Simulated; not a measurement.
**Energy profile**

The step: CH₆OSi ([CH3][O][SiH3]) + NH₃ → CH₇NOSi ([CH3][O][SiH2][NH2]) + H₂; bonds formed: Si1–N8, H2–H7; bonds broken: Si1–H2, H7–N8 (atoms numbered as in the saddle structure below).

```
13
angstrom
Si -0.2437 -0.7410 0.5339
H 1.0531 0.6203 0.5657
O -1.1917 0.2914 -0.3218
C -1.1208 1.6899 -0.4465
H -0.0532 -0.7150 2.0072
H -1.0943 -1.9565 0.3184
H 1.6062 -0.2849 0.1555
N 1.3379 -1.3998 -0.2340
H -1.3570 1.9604 -1.4786
H -0.1259 2.0681 -0.1920
H -1.8560 2.1599 0.2128
H 1.3173 -1.4277 -1.2474
H 1.7277 -2.2650 0.1267
```

Electronic energies by CCSD(T) at an estimated basis limit (MP2 extrapolated from triple and quadruple zeta, plus CCSD(T) − MP2 in triple zeta), on PBE0-D4/def2-TZVP structures; CH$_{9}$NOSi, singlet; no counterpoise correction. Basis: def2-TZVPP and def2-QZVPP; cores frozen in the correlated methods. Extrapolation: Hartree–Fock as exp(−7.88 √X), correlation as X^−2.97.

Question: Give the profile in kJ/mol, counted from the separated reactants. (An estimate is asked for; the value comes from the calculation.)

Answer: The calculation gives:
| point | kJ/mol |
| --- | --- |
| separated: CH$_{6}$OSi (linked as [CH3][O][SiH3]; Si1, H2, O3, C4, H5, H6, H9, H10, H11; singlet) + NH$_{3}$ (H7, N8, H12, H13; singlet) | 0.0 |
| start structure | -16.2 |
| saddle | 166.7 |
| end structure | -49.9 |
| separated: CH$_{7}$NOSi (linked as [CH3][O][SiH2][NH2]; Si1, O3, C4, H5, H6, N8, H9, H10, H11, H12, H13; singlet) + H$_{2}$ (H2, H7; singlet) | -48.1 |

No T1 diagnostic of these runs exceeds 0.012.

For scale, one of the runs: CCSD(T)/def2-TZVPP, 261 basis functions, launched by `dft run in.yaml --threads 4 --pin off --events-out ev --progress --plain --max-ram 9574MiB`. Hardware: 4 CPU threads of an Arm Neoverse V2, shared host. Wall time 2.6 min; peak host memory 6.2 GiB.
